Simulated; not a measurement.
Er+, 67 electrons, occupied as [Xe] 4f12 5f1 (not the ground configuration).

All-electron calculation, Dirac Kohn-Sham, LDA (Slater exchange, Perdew-Wang correlation), spin-unpolarised, spherical densities, point nucleus; open shells fill j = l - 1/2 first. Program: a radial shooting solver on a logarithmic mesh with Libxc functionals.

Energy parts (hartree):
part                       energy
total                 -13090.9101
kinetic                14448.3857
electron-nucleus      -32375.7751
Hartree                 5107.1512
exchange-correlation    -270.6719

Orbitals (lengths in bohr, moments of r in powers of bohr; r(90%) holds 90 % of the orbital's charge):
orbital,occ.,eigenvalue (hartree),r(90%),<r>
1s1/2,2,-2104.571,0.0370,0.02038
2s1/2,2,-353.7284,0.134,0.08594
2p1/2,2,-337.0410,0.118,0.07149
2p3/2,4,-303.3826,0.128,0.07877
3s1/2,2,-79.53730,0.331,0.2251
3p1/2,2,-72.20246,0.323,0.2148
3p3/2,4,-65.13566,0.342,0.2285
3d3/2,4,-52.55240,0.314,0.2013
3d5/2,6,-51.00655,0.320,0.2056
4s1/2,2,-15.98546,0.731,0.5084
4p1/2,2,-13.05596,0.754,0.5173
4p3/2,4,-11.45897,0.800,0.5491
4d3/2,4,-6.63054,0.870,0.5777
4d5/2,6,-6.34047,0.887,0.5891
4f5/2,6,-0.54456,1.42,0.8108
4f7/2,6,-0.50459,1.46,0.8302
5s1/2,2,-2.31497,1.81,1.252
5p1/2,2,-1.52177,2.08,1.412
5p3/2,4,-1.32137,2.25,1.521
5d3/2,0,-0.38670,3.85,2.444
5d5/2,0,-0.37382,3.96,2.511
5f5/2,1,-0.09134,12.6,8.761
5f7/2,0,-0.09126,12.6,8.772
6s1/2,0,-0.43323,4.94,3.390

The highest occupied level is 5f5/2 at -2.485 eV. The configuration is held as typed, so some empty levels lie below it. Summed over all electrons, <r^2> = 122.5 bohr^2, which gives a Langevin (diamagnetic) susceptibility term of -97 x 10^-6 cm^3/mol.

Run time: the calculation behind this took 0.16 s on one thread (processor not recorded).
